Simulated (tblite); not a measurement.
C7H6OS.
Atom-mapped SMILES: `[O:1]=[CH:2][c:3]1[cH:4][cH:5][cH:6][cH:7][c:8]1[SH:9]` (hydrogens: H10 on C2; H11 on C4; H12 on C5; H13 on C6; H14 on C7; H15 on S9)

Cartesian coordinates in Å at the GFN2-xTB level; atoms count from 1:
```
atom  x, y, z in Å
O1    -3.025   -0.378    0.040
C2    -1.974   -0.919   -0.255
C3    -0.636   -0.376   -0.118
C4     0.436   -1.188   -0.522
C5     1.739   -0.761   -0.427
C6     2.010    0.507    0.081
C7     0.980    1.326    0.483
C8    -0.349    0.907    0.393
S9    -1.570    2.032    0.935
H10   -1.991   -1.940   -0.677
H11    0.214   -2.170   -0.915
H12    2.547   -1.403   -0.743
H13    3.030    0.850    0.160
H14    1.181    2.311    0.877
H15   -2.596    1.210    0.664
```

Method: GFN2-xTB as coded in tblite; computed harmonic values from a numerical Hessian at the method's own geometry, unscaled. Errors from tens to a few hundred cm⁻¹ against measured bands are possible. Modes of hydrogen on sulfur can be 10 to 20 % off. One conformer, not necessarily the lowest.

Task: How many normal modes are there?

Result: 15 atoms, non-linear: 3N − 6 = 39.

Task: What is the point group of the computed structure, and how do the modes divide by symmetry?

Result: Cs. The vibrations span 27 a′ + 12 a″.

Task: How many distinct wavenumbers does the calculation give?

Result: 39: Cs has no degenerate species.

Task: How many fundamentals are allowed in the infrared by symmetry?

Result: 39 of 39: in Cs every mode is allowed. All fundamentals are allowed in the Raman spectrum.

Task: How large is the harmonic zero-point energy?

Result: Half the sum of the wavenumbers, 23072 cm⁻¹, or 276.0 kJ/mol from 39 modes; those above 1550 cm⁻¹ give 123.7 kJ/mol of it.

Task: What thermal excitation has the softest real mode at 500 K?

Result: θ = hcν̃/k = 151 K for 105.2 cm⁻¹, so N1/N0 = 0.74 and ⟨v⟩ = 1/(exp(θ/T) − 1) = 2.8.

Time: 0.85 s wall. Hardware: Arm Neoverse N1, one thread, shared host with 64 logical CPUs at a one-minute load of 57. The figure is for the frequency step alone.
